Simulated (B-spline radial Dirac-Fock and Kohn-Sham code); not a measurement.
Compton profile of Pa⁸⁺

System: Pa⁸⁺, 1s2 2s2 2p6 3s2 3p6 3d10 4s2 4p6 4d10 4f14 5s2 5p6 5d10 6s2 6p3.

The computed values come from an atomic code on a B-spline grid: the impulse approximation on configuration-average Dirac-Fock orbitals. pz is in atomic units of momentum; subshell profiles are per electron, for a selection of subshells; open shells are spread over both j values by their weights.

| pz | J total | J 3p1/2 | J 4d5/2 | J 5d3/2 | J 6p3/2 |
| --- | --- | --- | --- | --- | --- |
| 0 | 7.768 | 0.0346 | 0.0617 | 0.145 | 0.361 |
| 0.2 | 7.708 | 0.0346 | 0.0617 | 0.145 | 0.360 |
| 0.3 | 7.635 | 0.0346 | 0.0617 | 0.145 | 0.359 |
| 0.4 | 7.533 | 0.0346 | 0.0617 | 0.145 | 0.354 |
| 0.5 | 7.405 | 0.0346 | 0.0617 | 0.145 | 0.346 |
| 0.6 | 7.254 | 0.0346 | 0.0617 | 0.145 | 0.333 |
| 0.8 | 6.900 | 0.0346 | 0.0617 | 0.144 | 0.290 |
| 1 | 6.512 | 0.0346 | 0.0617 | 0.144 | 0.232 |
| 1.2 | 6.133 | 0.0346 | 0.0617 | 0.143 | 0.169 |
| 1.4 | 5.792 | 0.0346 | 0.0616 | 0.141 | 0.113 |
| 1.6 | 5.495 | 0.0346 | 0.0616 | 0.137 | 0.0716 |
| 1.8 | 5.234 | 0.0345 | 0.0616 | 0.132 | 0.0465 |
| 2 | 4.992 | 0.0345 | 0.0615 | 0.126 | 0.0343 |
| 2.5 | 4.397 | 0.0345 | 0.0612 | 0.103 | 0.0292 |
| 3 | 3.803 | 0.0344 | 0.0605 | 0.0765 | 0.0261 |
| 4 | 2.893 | 0.0340 | 0.0573 | 0.0318 | 0.00990 |
| 5 | 2.402 | 0.0334 | 0.0511 | 0.0114 | 0.00340 |
| 7 | 1.782 | 0.0308 | 0.0326 | 0.00581 | 0.00260 |
| 10 | 1.070 | 0.0241 | 0.0104 | 0.00350 | 0.000580 |
| 15 | 0.5274 | 0.0113 | 0.00247 | 0.000513 | 0.000276 |
| 20 | 0.3020 | 0.00395 | 0.00228 | 0.000390 | 0.000113 |
| 30 | 0.1215 | 0.00127 | 0.000851 | 0.000183 | 1.98e-05 |
| 40 | 0.05827 | 0.00117 | 0.000215 | 5.13e-05 | 1.72e-05 |
| 60 | 0.01911 | 0.000490 | 1.58e-05 | 4.36e-06 | 5.05e-06 |
| 100 | 0.004483 | 6.40e-05 | < 1e-6 | < 1e-6 | < 1e-6 |

J(0) = 7.768. The 6s1/2 subshell gives the largest part, 13 %.

Mean momentum ⟨p⟩ by subshell (a.u.): 1s1/2 109, 2s1/2 38.8, 2p1/2 50.3, 2p3/2 40.8, 3s1/2 19.2, 3p1/2 22.9, 3p3/2 20.0, 3d3/2 24.1, 3d5/2 23.2, 4s1/2 10.3, 4p1/2 11.6, 4p3/2 10.4, 4d3/2 11.7, 4d5/2 11.3, 4f5/2 12.3, 4f7/2 12.1, 5s1/2 5.08, 5p1/2 5.45, 5p3/2 4.92, 5d3/2 5.03, 5d5/2 4.87, 6s1/2 2.48, 6p1/2 2.59, 6p3/2 2.38.
